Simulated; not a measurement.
Cu(IH)(NCS) (C4H4CuN3S), 13 atoms. Hardware: 4 threads of AMD EPYC 9B45 on a shared host.

Correlated methods freeze 21 core orbitals.

**Question.** How many basis functions does each of these runs have, and roughly what does it cost? B2PLYP/def2-TZVP, charge 0 singlet, energy, from earlier orbitals; PBE-D4/def2-TZVP, charge 1 doublet at the geometry of the charge 0 singlet, energy, from earlier orbitals; r2SCAN-D4/def2-TZVP, charge 0 singlet, energy, from earlier orbitals; LC-ωPBE (ω = 0.10 bohr⁻¹)/def2-SVP, charge 1 doublet at the geometry of the charge 0 singlet, energy, from earlier orbitals; CCSD(T)/def2-SVP, charge 0 singlet, energy, from earlier orbitals; LC-ωPBE/def2-TZVP, charge 0 singlet, energy, from earlier orbitals; r2SCAN-D4/def2-TZVP, charge 0 triplet at the geometry of the charge 0 singlet, energy, from earlier orbitals; LC-ωPBE (ω = 0.10 bohr⁻¹)/def2-SVP, charge 0 singlet, energy, from earlier orbitals; PBE0-D4/def2-TZVP, charge 1 doublet at the geometry of the charge 0 singlet, energy; PBE-D4/def2-SVP, charge 1 doublet, relaxation, 5 steps; PBE-D4/def2-TZVP, charge 0 singlet, energy and forces, from earlier orbitals; LC-ωPBE (ω = 0.20 bohr⁻¹)/def2-SVP, charge 0 singlet, energy, from earlier orbitals.

**Answer.** Other jobs shared the machine, so times can vary by a factor of up to 3. A dash marks memory too small to be measured apart from the calling script's.

| run | functions | fitting or Cholesky vectors | wall time | peak host memory (GiB) |
| --- | --- | --- | --- | --- |
| LC-ωPBE (ω = 0.20 bohr⁻¹)/def2-SVP, charge 0 singlet, energy, from earlier orbitals | 167 | 1969 | 1.1 s | – |
| LC-ωPBE (ω = 0.10 bohr⁻¹)/def2-SVP, charge 0 singlet, energy, from earlier orbitals | 167 | 1969 | 1.4 s | – |
| PBE-D4/def2-TZVP, charge 0 singlet, energy and forces, from earlier orbitals | 323 | 2075 | 2.2 s | 0.57 |
| LC-ωPBE/def2-TZVP, charge 0 singlet, energy, from earlier orbitals | 323 | 2075 | 2.4 s | 0.87 |
| r2SCAN-D4/def2-TZVP, charge 0 singlet, energy, from earlier orbitals | 323 | 2075 | 2.9 s | 0.62 |
| B2PLYP/def2-TZVP, charge 0 singlet, energy, from earlier orbitals | 323 | 2291 | 5.5 s | 1.2 |
| LC-ωPBE (ω = 0.10 bohr⁻¹)/def2-SVP, charge 1 doublet at the geometry of the charge 0 singlet, energy, from earlier orbitals | 167 | 1969 | 6 s | 0.62 |
| PBE-D4/def2-SVP, charge 1 doublet, relaxation, 5 steps | 167 | 1969 | 6.5 s | – |
| PBE-D4/def2-TZVP, charge 1 doublet at the geometry of the charge 0 singlet, energy, from earlier orbitals | 323 | 2075 | 7.5 s | 1.4 |
| r2SCAN-D4/def2-TZVP, charge 0 triplet at the geometry of the charge 0 singlet, energy, from earlier orbitals | 323 | 2075 | 9 s | 0.81 |
| PBE0-D4/def2-TZVP, charge 1 doublet at the geometry of the charge 0 singlet, energy | 323 | 2291 | 16 s | 1.8 |
| CCSD(T)/def2-SVP, charge 0 singlet, energy, from earlier orbitals | 167 | 1726 | 23 s | 1.9 |
